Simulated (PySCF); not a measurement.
# Property card for `C[CH][C@]12C[C@](O)(C1)C2` [radical]

C₇H₁₁O (doublet state).
Numbering: `[CH3:1][CH:2][C@:3]12[CH2:4][C@:5]([OH:6])([CH2:7]1)[CH2:8]2` (hydrogens: H9, H10, H11 on C1; H12 on C2; H13, H14 on C4; H15 on O6; H16, H17 on C7; H18, H19 on C8)

Geometry (GFN2-xTB, Å), atoms numbered from 1 in this order:
```xyz
19
C7H11O angstrom
C      2.6198   -0.1057    0.3647
C      1.5541    0.3556   -0.5531
C      0.1578    0.1760   -0.2511
C     -1.0543    0.6031   -1.1043
C     -1.6495   -0.0643    0.1517
O     -2.9822   -0.2098    0.4812
C     -0.6353    0.7150    0.9920
C     -0.5956   -1.1761    0.0020
H      2.1936   -0.5917    1.2384
H      3.2404    0.7315    0.6987
H      3.2924   -0.8088   -0.1356
H      1.8357    0.8397   -1.4735
H     -1.1909    0.0844   -2.0515
H     -1.2184    1.6720   -1.2173
H     -3.4190   -0.7373   -0.1965
H     -0.7653    1.7925    1.0445
H     -0.3805    0.2986    1.9621
H     -0.6845   -1.8368   -0.8582
H     -0.3284   -1.7287    0.8984
```

From GFN2-xTB geometry:

```yaml
Rotational_constants_A_B_C_of_the_GFN2-xTB_geometry: 5.206, 1.318, 1.276 GHz
```

**UKS B3LYP, pcH-1 on C H O, non-relativistic, mean-field spin-orbit, GIAO (PySCF)**

```yaml
Isotropic_g_value: 2.00263
Principal_g_values: 2.00223, 2.00274, 2.00292
Spin_squared_⟨S²⟩: 0.754
Largest_Mulliken_spin_population: 1.00 on C2
Largest_isotropic_hyperfine_couplings_means_over_sets_of_like_nuclei: 13C +82.8 (C2), 1H +71.2 (H9/H10/H11), 1H -61.7 (H12), 13C -44.7 (C3), 13C +34.1 (C4/C7/C8) MHz
```

Monoisotopic mass (most abundant isotopes): 111.0810 u.

With B = h/(8π²I), that is 505.379 GHz u Å² over I, the principal moments of inertia are 97.1, 383.3 and 396.0 u Å² (most abundant isotopes); the inertial defect Ic − Ia − Ib is -84.4 u Å² (zero for a rigid planar frame, negative otherwise). At 9.50 GHz, hν = g·μB·B₀ (B₀ the magnetic field) puts the centre of the isotropic spectrum, to first order, at 338.9 mT. g_iso is shifted by about +310 ppm from the free-electron value 2.002319; the principal values span 0.0007. ⟨S²⟩ is 0.004 above the pure-spin value S(S + 1) = 0.75. The rotational constants make it an asymmetric top with κ = (2B − A − C)/(A − C) = -0.98, nearer the prolate limit (−1).

Isolated species at its GFN2-xTB geometry (one conformer only). Hyperfine couplings depend on the geometry, which wasn't re-optimised at a DFT level. Couplings of like nuclei are plain means over topologically equivalent atoms, as if these changed places fast (by rotation of a methyl-like group, say); in this geometry the members of some sets differ.

Cost: the PySCF run behind this (19 atoms in its input) took 97 s of wall time on one thread of Arm Neoverse V2, with a peak memory of 1.1 GiB. The host was shared, so the time is rough.
